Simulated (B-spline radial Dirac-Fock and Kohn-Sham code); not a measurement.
# Scattering functions of Sm¹²⁺

System: the Sm¹²⁺ ion, [Kr] 4d10 4f2 5s2.

Calculated with a radial finite-basis atomic code, using Dirac-Fock densities. f₀ is the Fourier transform of the spherical electron density, S the Waller-Hartree incoherent function, and s = sin θ/λ. The electron scattering factor follows from the Mott-Bethe formula f_e = 0.023934 Å⁻¹·(Z − f₀)/s².

```
s (Å⁻¹)      f₀       S  f_e (Å)
      0  50.000   0.000        –
   0.06  49.643   0.385   82.155
   0.08  49.369   0.674   47.237
    0.1  49.021   1.031   31.063
   0.12  48.604   1.448   22.265
   0.15  47.856   2.163   15.045
   0.19  46.658   3.235   10.172
   0.24  44.896   4.665    7.107
    0.3  42.512   6.394    5.183
   0.38  39.111   8.614    3.794
   0.48  34.888  11.253    2.816
    0.6  30.293  14.250    2.108
   0.75  25.593  17.649    1.549
   0.94  21.284  21.456    1.103
   1.17  17.916  25.501    0.771
   1.47  15.077  29.643    0.520
   1.84  12.244  33.204    0.352
   2.31   9.123  36.427    0.237
   2.89   6.590  39.360    0.159
   3.62   5.106  42.016    0.104
   4.53   4.152  44.300    0.067
   5.68   3.125  46.157    0.044
   7.11   2.150  47.471    0.028
```

f₀ starts at the number of electrons, 50, and has fallen to half at s ≈ 0.78 Å⁻¹. The sum of ⟨r²⟩ over the electrons is 13.57 bohr². For an ion f_e diverges as s goes to zero, because of the net charge.
